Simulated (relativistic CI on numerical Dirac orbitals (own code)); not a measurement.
Level scheme of Fm XLVI

Calculated at this level of theory: Dirac-Coulomb-Breit CI, orbitals from a KLI potential per configuration, a model potential for QED, unscaled Slater integrals (own radial code, finite nucleus).

Configurations in the expansion (outside the closed core [Ar] 3d10): 4s2.4p6.4d10.4f9, 4s2.4p6.4d9.4f10, 4s2.4p5.4d10.4f10, 4s2.4p6.4d10.4f7.5s2, 4s.4p6.4d10.4f10, 4p6.4d10.4f11, 4p6.4d10.4f10.5s, 4p6.4d10.4f9.5s2. Levels of other configurations are missing.

The lowest level is 4s2.4p6.4d10.4f9 4I°_15/2, with 38 % of that term; Hund's rules for 4s2.4p6.4d10.4f9 give 6H° with J = 15/2, of which the calculation keeps J, while another term leads.

```tsv
No.	Configuration	Term	J	E (eV)	%	Lifetime (s)
1	4s2.4p6.4d10.4f9	4I°	15/2	0.0000	38	
2	4s2.4p6.4d10.4f9	4F°	9/2	4.4298	37	
3	4s2.4p6.4d10.4f9	4G°	11/2	6.0197	41	8.35e+00
4	4s2.4p6.4d10.4f9	2P°	3/2	8.2380	27	
5	4s2.4p6.4d10.4f9	2D°	5/2	13.5810	28	3.81e-02
6	4s2.4p6.4d10.4f9	2F°	7/2	15.5504	30	4.51e-02
7	4s2.4p6.4d10.4f9	6H°	13/2	17.8342	58	9.31e-06
8	4s2.4p6.4d10.4f9	6H°	15/2	19.4829	39	1.08e-05
9	4s2.4p6.4d10.4f9	6F°	11/2	20.9066	41	2.31e-05
10	4s2.4p6.4d10.4f9	4F°	7/2	21.7379	33	9.63e-06
11	4s2.4p6.4d10.4f9	6F°	9/2	22.0729	27	1.05e-05
12	4s2.4p6.4d10.4f9	4K°	17/2	23.3022	47	4.66e-05
13	4s2.4p6.4d10.4f9	4M°	21/2	23.8981	57	
14	4s2.4p6.4d10.4f9	4D°	1/2	24.2246	52	1.15e-05
15	4s2.4p6.4d10.4f9	4L°	19/2	24.2741	50	2.05e-01
16	4s2.4p6.4d10.4f9	4D°	5/2	24.8310	41	1.78e-05
17	4s2.4p6.4d10.4f9	4H°	13/2	27.0012	32	2.76e-05
18	4s2.4p6.4d10.4f9	2I°	11/2	27.6322	24	1.41e-05
19	4s2.4p6.4d10.4f9	2H°	9/2	27.9366	26	1.26e-05
20	4s2.4p6.4d10.4f9	4G°	5/2	28.2474	26	1.40e-05
21	4s2.4p6.4d10.4f9	4P°	3/2	29.2593	32	1.28e-05
22	4s2.4p6.4d10.4f9	2K°	15/2	29.4086	40	5.11e-04
23	4s2.4p6.4d10.4f9	6P°	7/2	30.3714	25	3.79e-05
24	4s2.4p6.4d10.4f9	2H°	9/2	30.3820	36	1.33e-04
25	4s2.4p6.4d10.4f9	2D°	3/2	31.3623	36	7.91e-05
26	4s2.4p6.4d10.4f9	2F°	5/2	31.5334	32	1.05e-04
27	4s2.4p6.4d10.4f9	4G°	7/2	31.8475	31	2.40e-05
28	4s2.4p6.4d10.4f9	2H°	11/2	32.3433	29	4.05e-05
29	4s2.4p6.4d10.4f9	2I°	13/2	33.4773	42	3.26e-05
30	4s2.4p6.4d10.4f9	2L°	17/2	36.1335	43	3.17e-04
31	4s2.4p6.4d10.4f9	2H°	11/2	37.4925	23	9.62e-06
32	4s2.4p6.4d10.4f9	4I°	13/2	38.1649	32	6.24e-05
33	4s2.4p6.4d10.4f9	2G°	7/2	38.1853	31	2.00e-05
34	4s2.4p6.4d10.4f9	4G°	9/2	38.9390	39	1.66e-05
35	4s2.4p6.4d10.4f9	6H°	11/2	39.2744	30	7.71e-06
36	4s2.4p6.4d10.4f9	2K°	15/2	39.9695	29	1.93e-05
37	4s2.4p6.4d10.4f9	6F°	9/2	39.9798	37	5.50e-06
38	4s2.4p6.4d10.4f9	4D°	5/2	40.4213	25	9.27e-06
39	4s2.4p6.4d10.4f9	2H°	9/2	40.6007	39	1.01e-04
40	4s2.4p6.4d10.4f9	4F°	7/2	41.1640	28	3.07e-05
41	4s2.4p6.4d10.4f9	4I°	15/2	41.4459	26	6.71e-06
42	4s2.4p6.4d10.4f9	2F°	7/2	41.9609	33	5.14e-06
43	4s2.4p6.4d10.4f9	6F°	3/2	41.9679	29	7.85e-06
44	4s2.4p6.4d10.4f9	2F°	5/2	42.1825	34	1.73e-05
45	4s2.4p6.4d10.4f9	6H°	13/2	42.3364	27	6.00e-06
46	4s2.4p6.4d10.4f9	4P°	3/2	42.7238	31	9.33e-06
47	4s2.4p6.4d10.4f9	4K°	17/2	43.2116	42	9.43e-06
48	4s2.4p6.4d10.4f9	4M°	19/2	43.4764	70	1.11e-05
49	4s2.4p6.4d10.4f9	4F°	5/2	43.8106	16	6.40e-06
50	4s2.4p6.4d10.4f9	2I°	11/2	43.9713	33	7.07e-05
51	4s2.4p6.4d10.4f9	4P°	1/2	45.2532	66	7.31e-06
52	4s2.4p6.4d10.4f9	2I°	13/2	45.8562	37	4.05e-05
53	4s2.4p6.4d10.4f9	6P°	7/2	46.1168	33	1.02e-05
54	4s2.4p6.4d10.4f9	2O°	21/2	46.2187	41	1.41e-05
55	4s2.4p6.4d10.4f9	2D°	3/2	46.3949	26	2.07e-05
56	4s2.4p6.4d10.4f9	4K°	15/2	46.5386	35	9.27e-06
57	4s2.4p6.4d10.4f9	4G°	11/2	46.6493	26	7.14e-06
58	4s2.4p6.4d10.4f9	2M°	19/2	46.6815	36	1.29e-05
59	4s2.4p6.4d10.4f9	4F°	5/2	46.8360	24	6.79e-06
60	4s2.4p6.4d10.4f9	4I°	13/2	47.1005	28	1.03e-05
61	4s2.4p6.4d10.4f9	4I°	9/2	47.4431	27	8.43e-06
62	4s2.4p6.4d10.4f9	4F°	7/2	47.8259	35	1.44e-05
63	4s2.4p6.4d10.4f9	2P°	1/2	48.0612	53	8.28e-05
64	4s2.4p6.4d10.4f9	6P°	3/2	48.7543	41	7.32e-06
65	4s2.4p6.4d10.4f9	4K°	11/2	49.1477	28	8.18e-06
66	4s2.4p6.4d10.4f9	2L°	17/2	49.1600	48	2.10e-05
67	4s2.4p6.4d10.4f9	4G°	5/2	49.2458	44	9.99e-06
68	4s2.4p6.4d10.4f9	4F°	9/2	49.3295	29	1.09e-05
69	4s2.4p6.4d10.4f9	2H°	9/2	49.8098	46	3.85e-05
70	4s2.4p6.4d10.4f9	4I°	11/2	49.9364	26	1.06e-05
```

Energies count from the lowest computed level; ° marks odd parity; lifetimes are radiative, by E1, M1, E2, M2 decay to levels of this space only; some are left blank where a channel outside the calculation adds to the decay or the decay crosses a small, uncertain gap.

The mean weight of the leading LS term, summed over parents, in these 70 levels is 35 %, and that of the leading jj configuration (from the same eigenvectors) 85 %, so jj coupling describes them better and the LS labels are nominal.

At this charge energies of transitions that change n are usually good to better than 1 %, and those within a shell (Δn = 0) to a few per cent.

LS names give the leading component of a level, which can be under half, so a name can repeat, a term be missing and a line seem to break the LS rules.

Timing: the run behind this took 1.5 s of wall time on one thread (processor not recorded).
